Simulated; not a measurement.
Numerical settings for the protactinium ion Pa2+, [Rn] 5f2 6d1. Method: Dirac Kohn-Sham, PBE, spin-unpolarised, spherical densities, point nucleus; open shells fill j = l - 1/2 first; computed with a radial shooting solver on a logarithmic mesh with Libxc functionals. The defaults (mesh step 0.008 in ln r, mesh end at 40 bohr or more with all orbitals vanishing there, Anderson mixing 0.5 over 9 steps, residual threshold near 1e-9 with the energy settled to 1e-9 hartree or 1e-11 of itself, here a cap of 57 iterations) give E = -27301.374 hartree and 6d3/2 at -14.246 eV in 15 iterations. Run on one thread of a shared host, so times are rough (Arm Neoverse N1): 0.31 s of CPU time, 0.31 s wall, 15 iterations on 2587 mesh points. Changes against that run (0 stands for a change within the tolerance of the run):

mesh step in ln r 0.003: iterations 15; converged yes; E (mhartree) 0; e(6d3/2) (meV) 0; CPU (s) 0.78
mesh step in ln r 0.12: iterations 4; converged no; E (mhartree) diverged; CPU (s) 0.02
mesh step in ln r 0.005: iterations 15; converged yes; E (mhartree) 0; e(6d3/2) (meV) 0; CPU (s) 0.48
mesh end (bohr) 20: iterations 15; converged yes; E (mhartree) 0; e(6d3/2) (meV) 0; CPU (s) 0.3
mesh end (bohr) 8: iterations 15; converged yes; E (mhartree) +0.449; e(6d3/2) (meV) +30.2; CPU (s) 0.29
residual threshold 0.01: iterations 9; converged yes; E (mhartree) 0; e(6d3/2) (meV) +2.16; CPU (s) 0.24
residual threshold 1e-13: iterations 20; converged yes; E (mhartree) 0; e(6d3/2) (meV) 0; CPU (s) 0.36
mixing 0.05: iterations 19; converged yes; E (mhartree) 0; e(6d3/2) (meV) 0; CPU (s) 0.38
linear mixing, mixing 0.05: iterations 57; converged no; E (mhartree) +2.39; e(6d3/2) (meV) -344; CPU (s) 0.93
linear mixing, mixing 1: iterations 57; converged no; E (mhartree) +4.1e+05; e(6d3/2) (meV) -6.69e+05; CPU (s) 2.6
mixing history 20: iterations 20; converged yes; E (mhartree) 0; e(6d3/2) (meV) 0; CPU (s) 0.37
iteration cap 5: iterations 5; converged no; E (mhartree) +4.26; e(6d3/2) (meV) -285; CPU (s) 0.12

No run marked as converged misses the energy by more than 1 mhartree. A mesh that ends early acts as a hard wall.
